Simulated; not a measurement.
Gas-phase electronic energies from the program, PBE0-D4/def2-TZVP geometries. CCSD(T)/CBS is the MP2 limit (def2-TZVPP, def2-QZVPP) plus CCSD(T) − MP2 in def2-TZVPP, frozen cores. This one scheme is used for every species. Functionals use def2-TZVPP. B3LYP here is the variant with VWN-RPA as its local correlation; programs differ in this. Each species was taken in one conformer, which may not be the lowest. Close contacts that the SMILES don't draw, and that count in the energies: F···Al 2.06 Å in `[CH3][AlH][SiH2]CF`.

Reaction (cleavage of the Si–Al bond): `[CH3][AlH][SiH2]CF` + silanol → `FC[SiH2]O[SiH3]` + `[CH3][AlH2]`

`[CH3][AlH][SiH2]CF`:

Cartesian coordinates in Å:
```
C 0.399 1.194 1.958
Al 0.977 -0.057 0.573
Si -0.660 -1.535 -0.522
C -0.557 -0.110 -1.817
F 0.394 0.835 -1.191
H 0.976 2.123 1.923
H -0.661 1.451 1.880
H 0.554 0.761 2.953
H 2.518 -0.353 0.306
H -0.306 -2.802 -1.222
H -2.084 -1.646 -0.095
H -0.097 -0.351 -2.774
H -1.454 0.487 -1.973
```

`O[SiH3]`:

Z-matrix (Å, degrees):
```
Si
O 1 1.648
H 1 1.489 2 111.7
H 1 1.489 2 111.7 3 120.9
H 1 1.481 2 105.9 3 -119.6
H 2 0.957 1 117.9 3 -60.5
```

`FC[SiH2]O[SiH3]`:

Cartesian coordinates in Å:
```
F -1.484 0.673 -1.339
C -0.438 -0.124 -1.805
Si 0.231 -1.170 -0.384
O 0.759 -0.199 0.816
Si 0.317 0.998 1.845
H -0.819 -0.748 -2.623
H 0.331 0.537 -2.220
H -0.849 -2.059 0.116
H 1.371 -1.976 -0.888
H 0.328 2.304 1.140
H -1.043 0.738 2.385
H 1.298 1.026 2.957
```

`[CH3][AlH2]`:

Z-matrix (Å, degrees):
```
C
Al 1 1.950
H 1 1.093 2 112.5
H 1 1.093 2 112.6 3 123.1
H 1 1.097 2 109.5 3 -118.4
H 2 1.590 1 120.6 3 29.8
H 2 1.590 1 120.6 3 -151.5
```

```tsv
level	ΔE (kcal/mol)	difference from CCSD(T)/CBS
PBE-D4	-14.0	5.5
r2SCAN-D4	-17.7	1.8
PBE0-D4	-16.5	3.0
B3LYP-D4	-21.2	-1.7
ωB97X-V	-19.9	-0.4
ωB97M-V	-19.8	-0.3
PBE	-14.0	5.5
PBE0	-16.5	3.0
B3LYP	-21.2	-1.7
CCSD/def2-TZVPP	-21.0	-1.5
HF/def2-QZVPP	-30.2	-10.7
MP2/def2-QZVPP	-21.4	-1.9
SCS-MP2/def2-QZVPP	-23.1	-3.6
HF/CBS(def2)	-30.2	-10.7
MP2/CBS(def2)	-21.3	-1.8
CCSD/CBS(def2)	-21.2	-1.7
CCSD(T)/CBS	-19.5	0
```

Largest T1 diagnostic among the species: 0.012.

From PBE to PBE0 (25 % exact exchange), in def2-TZVPP and without D4, ΔE moves by −2.5 kcal/mol. In def2-TZVPP, CCSD(T) changes the Hartree–Fock value by +10.3 kcal/mol (the triples alone add +1.7 kcal/mol) and MP2 changes it by +8.5 kcal/mol.

CCSD(T)/CBS has its own doubt, a few kJ/mol and more with outer-core shells, so smaller differences from it don't rank the levels.

Wall-clock times of runs on species here (6 to 13 atoms): PBE-D4/def2-TZVPP single point (4 runs), 1.1 to 3.3 s each on 2 to 4 threads; B3LYP-D4/def2-TZVPP single point (4 runs), 1.2 to 6.5 s each on 2 to 4 threads; B97M-V/def2-TZVPP single point (3 runs), 3.5 to 13 s each on 2 to 4 threads; MP2/def2-QZVPP single point (3 runs), 4.3 to 31 s each on 2 to 4 threads; PBE0-D4/def2-TZVP vibrational analysis (3 runs), 22 s to 3.6 min each on 2 to 4 threads; CCSD(T)/def2-QZVPP single point, 6.2 min on 2 threads. The processor was Arm Neoverse V1 (where recorded). Some hosts were shared with other jobs. The program was a development build.
